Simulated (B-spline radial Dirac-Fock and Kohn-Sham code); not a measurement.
Muonic X-ray lines of ²¹⁰At

Nucleus: ²¹⁰At, uniformly charged sphere, rms radius 5.5391 fm (empirical formula).

Method: the Dirac equation of a negative muon with reduced mass in the field of a spherical finite nucleus, with the Uehling potential to all orders; nuclear polarisation, deformation, hyperfine structure, self-energy, higher-order vacuum polarisation, relativistic recoil and electron screening are left out. Computed with a radial B-spline solver.

| transition | energy (keV) | point nucleus, no QED (keV) |
| --- | --- | --- |
| 2p3/2 → 1s1/2 | 6136 | 17560 |
| 2p1/2 → 1s1/2 | 5936 | 16910 |
| 3p3/2 → 1s1/2 | 8853 | 20440 |
| 3d5/2 → 2p3/2 | 2670 | 2925 |
| 3d3/2 → 2p1/2 | 2821 | 3521 |
| 4f7/2 → 3d5/2 | 1009 | 1004 |
| 4f5/2 → 3d3/2 | 1048 | 1046 |
| 5g9/2 → 4f7/2 | 464.0 | 461.7 |
| 6h11/2 → 5g9/2 | 250.9 | 249.9 |

The 2p fine-structure splitting is 200.2 keV, and 2s lies 1346 keV above 2p1/2.
